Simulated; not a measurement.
Input:

Input:
```yaml
crystal:
  periodic: [false, false, false]
  atoms:
    - {symbol: N, position_ang: [-0.00000000, -0.00000000, -2.37005482]}
    - {symbol: N, position_ang: [-0.00000000, -0.00000000, -1.28238829]}
    - {symbol: H, position_ang: [0.00000000, 0.00000000, 0.00000000]}
    - {symbol: N, position_ang: [0.00000000, 0.00000000, 1.28238829]}
    - {symbol: N, position_ang: [0.00000000, 0.00000000, 2.37005482]}
basis:
  gaussian:
    orbitals: def2-TZVP
hamiltonian:
  xc: {name: r2SCAN}
total_charge: 1
relax: {f_tol: 0.003, max_steps: 100}
```

### Question
Predict the final energy.

### Answer
-219.25197 Eh (r2SCAN/def2-TZVP). The basis has 130 functions.

It need not be the lowest isomer of its formula.
